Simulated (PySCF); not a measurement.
An unknown is described by computed data only.

Formula: C7H12.

| Quantity | Value |
| --- | --- |
| UV, strongest line | among the 6 lowest singlet transitions: S3 at 6.79 eV (183 nm, f = 0.192) [TDDFT PBE0/def2-SVPD] |
| 1H NMR | chemical shifts (computed TMS as zero) by class: 5.91 (1 H), 5.62 (1 H), 5.34 (1 H), 5.28 (1 H), 2.71 (2 H), 1.80 (3 H), 1.72 (3 H) ppm [GIAO PBE0/pcSseg-1] |
| Dipole | 0.34 D [PBE0/def2-SVPD] |
| Polarisability | 87.4 au [PBE0/def2-SVPD] |
| Rotational structure | rotational constants A, B, C: 5.850, 1.345, 1.216 GHz [GFN2-xTB] |
| 13C NMR | chemical shifts (computed TMS as zero) by class: 148.3 (1 C), 140.5 (1 C), 128.7 (1 C), 122.3 (1 C), 51.4 (1 C), 17.3 (1 C), 15.1 (1 C) ppm [GIAO PBE0/pcSseg-1] |
| Triplet | lowest triplet excitation (Tamm–Dancoff): 4.23 eV [TDA PBE0/def2-SVPD] |
| UV, first state | lowest singlet excitation: 5.89 eV (210 nm, f = 0.131) [TDDFT PBE0/def2-SVPD] |

The electronic properties come from PySCF, for the isolated species, density fitting. Levels stand in brackets. Geometry: GFN2-xTB, one conformer, isolated molecule. NMR values are class means; diastereotopic atoms form classes of their own.

Problem. Propose a structure and show how it fits.

Solution. Numbering: `[CH2:1]=[CH:2][CH2:3]/[C:4]([CH3:5])=[CH:6]/[CH3:7]`. Its formula, C7H12, gives 2 degrees of unsaturation: 0 rings and 2 π bonds in the structure found. 7 carbons fall into 7 classes; from least to most shielded: alkene CH carbon [C2] (148.3 ppm), fully substituted alkene carbon [C4] (140.5 ppm), alkene CH carbon [C6] (128.7 ppm), terminal =CH2 carbon [C1] (122.3 ppm), allylic carbon [C3] (51.4 ppm), allylic carbon [C7] (17.3 ppm), allylic carbon [C5] (15.1 ppm). Hydrogen classes from least to most shielded: 1 H on an alkene CH carbon, C2 (5.91 ppm), 1 H on an alkene CH carbon, C6 (5.62 ppm), 1 H on a terminal =CH2 carbon, C1 (5.34 ppm), 1 H on a terminal =CH2 carbon, C1 (5.28 ppm), 2 H on an allylic carbon, C3 (2.71 ppm), 3 H on an allylic carbon, C7 (1.80 ppm), 3 H on an allylic carbon, C5 (1.72 ppm). The optimised geometry has point group C1 and is an asymmetric top. Structure: `C=CC/C(C)=C/C`. Computed isomers that give other values at the same levels: `C=C1C[C@@]1(C)CC` (13C chemical shifts (computed TMS as zero) by class: 154.2 (1 C), 106.4 (1 C), 34.7 (1 C), 23.7 (1 C), 22.8 (1 C), 16.0 (1 C), 12.8 (1 C) ppm); `C=CCC=C(C)C` (13C chemical shifts (computed TMS as zero) by class: 147.0 (1 C), 139.4 (1 C), 130.6 (1 C), 120.3 (1 C), 39.8 (1 C), 29.1 (1 C), 19.3 (1 C) ppm); `CC[C@@H]1CC12CC2` (13C chemical shifts (computed TMS as zero) by class: 31.1 (1 C), 24.5 (1 C), 16.8 (1 C), 16.6 (1 C), 15.6 (1 C), 9.6 (1 C), 6.5 (1 C) ppm). The assignments are read from this structure; whether some other isomer fits the data as well wasn't checked.

Conformer computed: `[CH2:1]=[CH:2][CH2:3]/[C:4]([CH3:5])=[CH:6]/[CH3:7]`: C1–C2–C3–C4 116°, C2–C3–C4–C5 -73°.

Wall time of the runs with 19 atoms in the input: PBE0/pcSseg-1 NMR shielding (4 runs), 27 to 69 s each; TDDFT PBE0/def2-SVPD, 93 s. They ran on one thread of Arm Neoverse V2 (where recorded). The times give a sense of scale, and aren't a controlled comparison. Some hosts were shared with other jobs.
